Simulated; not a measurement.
# A basis-limit estimate, worked out

An elementary step of C$_{3}$H$_{6}$AlCl$_{2}$N, singlet (CH₃AlCl₂ ([CH3][Al]([Cl])[Cl]) + C₂H₃N (CC#N) → C₃H₆AlCl₂N ([CH3][C]([CH3])[N][Al]([Cl])[Cl]); bonds formed: C2–C6; dative contacts that become bonds: Al1–N5; bonds broken: Al1–C2). “Start” is the structure reached by relaxing down from the saddle towards the reactants; PBE0-D4/def2-TZVP structures. The saddle:

Al1  (-0.190, -1.444, 1.030)
C2  (-0.873, 0.489, 0.571)
Cl3  (-1.760, -2.768, 0.599)
Cl4  (0.578, -1.374, 2.982)
N5  (1.122, -1.360, -0.308)
C6  (0.701, -0.255, -0.539)
C7  (0.920, 0.899, -1.428)
H8  (-1.543, 0.189, 1.400)
H9  (-1.530, 0.698, -0.269)
H10  (-0.368, 1.387, 0.920)
H11  (1.164, 1.790, -0.850)
H12  (0.028, 1.103, -2.021)
H13  (1.751, 0.647, -2.087)
(Å)

Basis: def2-TZVPP and def2-QZVPP; cores frozen in the correlated methods.

Energies in eV:

| quantity | saddle | start |
| --- | --- | --- |
| Hartree–Fock, triple zeta (X = 3) | -36264.08016 | -36266.20899 |
| Hartree–Fock, quadruple zeta (X = 4) | -36265.18208 | -36267.30267 |
| MP2 correlation, X = 3 | -31.72124 | -31.13673 |
| MP2 correlation, X = 4 | -34.21097 | -33.61862 |
| CCSD(T) correlation, X = 3 | -34.84126 | -34.24551 |

Q: Work out the barrier at the basis limit: extrapolate Hartree–Fock as E(X) = E∞ + A exp(−7.88 √X) and the MP2 correlation as E(X) = E∞ + B X^−2.97 (the exponents that Neese and Valeev fitted for def2-TZVPP and QZVPP), then add CCSD(T) − MP2 in triple zeta.

A: Each step is linear, so take the differences first (saddle − start): Hartree–Fock 2.12883 (X = 3) and 2.12059 (X = 4); MP2 correlation -0.58451 and -0.59235; CCSD(T) correlation -0.59575.
Two points give E∞ = E(4) + w [E(4) − E(3)], with w = 1/(exp(7.88 (2 − √3)) − 1) = 0.1377 for Hartree–Fock and w = 1/((4/3)^2.97 − 1) = 0.7407 for the correlation.
Hartree–Fock: 2.12059 + 0.1377 × (-0.00824) = 2.1195 eV.
MP2 correlation: -0.59235 + 0.7407 × (-0.00784) = -0.5982 eV.
CCSD(T) − MP2: -0.59575 − (-0.58451) = -0.0112 eV.
Sum: 2.1195 + (-0.5982) + (-0.0112) = 1.5101 eV, or 34.82 kcal/mol. Plain CCSD(T) in triple zeta gives 1.5331 eV, so the larger basis shifts the result by -0.0230 eV.

T1 diagnostic: at most 0.013.

Labels in which every atom is bracketed show which atoms are joined, not bond orders.

For scale, one of the runs: CCSD(T)/def2-TZVPP, 334 basis functions, launched by `dft run in.yaml --threads 4 --pin off --events-out ev --progress --plain --max-ram 66560MiB --backend cuda --devices 0, --max-vram 37GiB`. Hardware: 4 CPU threads of an AMD EPYC 7R13 and a share of one NVIDIA H100, shared host. Wall time 18 s; peak host memory 0.85 GiB.
